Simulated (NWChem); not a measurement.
```tsv
	SMILES	formula	geometry optimised at
A	[F][Ag]<-[OH2]	AgH2OF	PBE0/def2-SVP
B	[Se](S)Cl	HSeSCl	PBE0/def2-SVP
C	S[Te]Cl	HTeSCl	PBE0/def2-SVP
D	[Cl][Ba][SH]	BaHSCl	PBE0/def2-SVP
```

Rank by static isotropic polarisability, lowest first, as NWChem gives it at B3LYP/def2-SVPD; def2 core potentials past Kr. Flexible species stand in one conformer each, which need not be the lowest.

A (34.6 bohr³), B (67.3 bohr³), C (79.9 bohr³), D (86.2 bohr³)
